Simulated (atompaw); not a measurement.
## Building the PAW (atompaw) potential for francium (PBE, scalar-relativistic).

| Quantity | Value |
| --- | --- |
| Element | Fr (Z = 87) |
| Generator | atompaw 4.2.0.5 |
| Type | PAW |
| Functional | PBE |
| Relativity | scalar-relativistic |
| Frozen core | [Xe] 4f14 5d10 |
| Valence charge | 9 |
| Reference configuration | 6s2 6p6 6d0 7s0.5 7p0.5 |
| Partial waves | 6s (bound): rc 1.95 bohr; 7s (bound): rc 2.50 bohr; 6p (bound): rc 2.75 bohr; 7p (bound): rc 3.00 bohr; 6d (bound, empty): rc 3.00 bohr; 6d channel at 0.35 Ry: rc 3.00 bohr |
| Local potential | bessel scheme, radius 2.25 bohr |
| Core correction | smooth core density matched at 2.90 bohr |
| Augmentation charge | sinc compensation charge, radius 2.45 bohr; PAW radius 3.00 bohr; waves and projectors: modrrkj vanderbiltortho |

All-electron outer shells of the reference configuration (PBE, scalar-relativistic, ld1.x):

```
shell  level (eV)  outermost node (bohr)  outermost maximum (bohr)
   5p     -144.31                   0.44                      0.79
   5d      -58.39                   0.47                      0.90
   6s      -29.22                   0.88                      1.58
   6p      -12.95                   1.01                      1.93
   7s       -2.58                   2.12                      4.47
   7p       -0.97                   2.79                      7.09
   6d       -0.64                   1.28                      4.04
```

(1) Does this generation succeed?

Results:

(1) No. atompaw 4.2.0.5 stopped with "atompaw: The overlap operator has at least one negative eigenvalue!": the overlap operator built from these waves and projectors is not positive definite.

Cost: the atompaw run behind this lasted 71 s of wall time on one thread (processor not recorded).
